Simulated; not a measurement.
A geometry relaxed with B3LYP-D3(BJ)/def2-SVP, charge 0, multiplicity 1:

```xyz
23

C     -1.7608     2.2282     0.5917
C     -0.3211     1.6969     0.6122
Si    -0.0742     0.0364    -0.2670
C      1.7351    -0.5134    -0.1435
C      2.7526     0.4921    -0.6998
C     -1.2164    -1.2804     0.4766
C     -1.0839    -2.6752    -0.1498
H     -1.8455     3.2087     1.0886
H     -2.4541     1.5420     1.1051
H     -2.1299     2.3503    -0.4402
H      0.3590     2.4325     0.1469
H      0.0304     1.5849     1.6545
H     -0.4233     0.2074    -1.7167
H      1.9527    -0.7295     0.9187
H      1.8336    -1.4797    -0.6694
H      3.7858     0.1133    -0.6323
H      2.7199     1.4480    -0.1518
H      2.5550     0.7192    -1.7606
H     -2.2566    -0.9213     0.3813
H     -1.0169    -1.3286     1.5630
H     -1.2822    -2.6497    -1.2342
H     -0.0700    -3.0862    -0.0150
H     -1.7892    -3.3959     0.2958
```

Write the SMILES and the bond lengths and angles.

`CC[SiH](CC)CC`
Bonded distances (Å): C1–C2 1.535, C1–H8 1.103, C1–H9 1.102, C1–H10 1.103, C2–Si3 1.895, C2–H11 1.105, C2–H12 1.106, Si3–C4 1.895, Si3–C6 1.895, Si3–H13 1.501, C4–C5 1.535, C4–H14 1.106, C4–H15 1.105, C5–H16 1.103, C5–H17 1.102, C5–H18 1.103, C6–C7 1.535, C6–H19 1.105, C6–H20 1.106, C7–H21 1.103, C7–H22 1.102, C7–H23 1.103. Angles (°): C2–C1–H8 112.0, C2–C1–H9 111.6, C2–C1–H10 111.4, H8–C1–H9 107.2, H8–C1–H10 107.3, H9–C1–H10 107.1, C1–C2–Si3 114.8, C1–C2–H11 110.0, C1–C2–H12 110.2, Si3–C2–H11 107.9, Si3–C2–H12 107.9, H11–C2–H12 105.6, C2–Si3–C4 110.4, C2–Si3–C6 110.4, C2–Si3–H13 108.5, C4–Si3–C6 110.4, C4–Si3–H13 108.5, C6–Si3–H13 108.5, Si3–C4–C5 114.8, Si3–C4–H14 107.9, Si3–C4–H15 107.9, C5–C4–H14 110.2, C5–C4–H15 110.0, H14–C4–H15 105.6, C4–C5–H16 112.0, C4–C5–H17 111.6, C4–C5–H18 111.4, H16–C5–H17 107.2, H16–C5–H18 107.3, H17–C5–H18 107.1, Si3–C6–C7 114.8, Si3–C6–H19 107.9, Si3–C6–H20 107.9, C7–C6–H19 110.0, C7–C6–H20 110.2, H19–C6–H20 105.6, C6–C7–H21 111.4, C6–C7–H22 111.6, C6–C7–H23 112.0, H21–C7–H22 107.1 (the first ones only).
